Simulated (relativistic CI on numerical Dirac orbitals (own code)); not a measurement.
## Radial parameters of Bk41+

Method of calculation: Dirac-Coulomb-Breit CI, orbitals from a KLI potential per configuration, model QED, unscaled Slater integrals (own radial code, finite nucleus).

Slater integrals F^k, G^k are unscaled and averaged over j, outside the closed core [Ar] 3d10; ζ comes from projecting the Hamiltonian with its Breit term on Σ l·s of the shell.

- 4s²4p⁶4d¹⁰4f¹⁰: F^2(4f,4f) = 356110, F^4(4f,4f) = 232520, F^6(4f,4f) = 170170, ζ(4f) = 39532 cm⁻¹; <r>(4f) = 0.2957, <r^2>(4f) = 0.09993 (bohr units).
- 4s²4p⁶4d⁹4f¹¹: ζ(4d) = 199990, F^2(4f,4f) = 355610, F^4(4f,4f) = 232170, F^6(4f,4f) = 169910, F^2(4d,4f) = 320190, F^4(4d,4f) = 207950, G^1(4d,4f) = 332370, G^3(4d,4f) = 227520, G^5(4d,4f) = 166630, ζ(4f) = 39277 cm⁻¹; <r>(4d) = 0.3134, <r^2>(4d) = 0.1126, <r>(4f) = 0.296, <r^2>(4f) = 0.1002 (bohr units).
- 4s²4p⁶4d¹⁰4f⁹5s: F^2(4f,4f) = 358570, F^4(4f,4f) = 234230, F^6(4f,4f) = 171450, ζ(4f) = 40149, G^3(4f,5s) = 49166 cm⁻¹; <r>(4f) = 0.294, <r^2>(4f) = 0.09874, <r>(5s) = 0.5255, <r^2>(5s) = 0.3083 (bohr units).

Averages of the first 10 configurations, taken without configuration mixing, which lowers the lowest level and can move excited configurations by several eV; other configurations of the list can lie among them:

```csv
Configuration,Parity,States,Average energy above the lowest level (eV)
4s²4p⁶4d¹⁰4f¹⁰,even,1001,43.5
4s²4p⁶4d⁹4f¹¹,odd,3640,448.8
4s²4p⁶4d¹⁰4f⁹5s,odd,4004,355.7
4s²4p⁶4d⁸4f¹²,even,4095,857.4
4s²4p⁶4d¹⁰4f⁸5s²,even,3003,682.9
4s²4p⁵4d¹⁰4f¹¹,even,2184,889.2
4s4p⁶4d¹⁰4f¹¹,odd,728,1297.6
4s²4p⁴4d¹⁰4f¹²,even,1365,1735.9
4s²4p⁵4d⁹4f¹²,odd,5460,1294.5
4p⁶4d¹⁰4f¹²,even,91,2555.5
```

Timing: the run behind this took 1.2 s of wall time on one thread (processor not recorded).
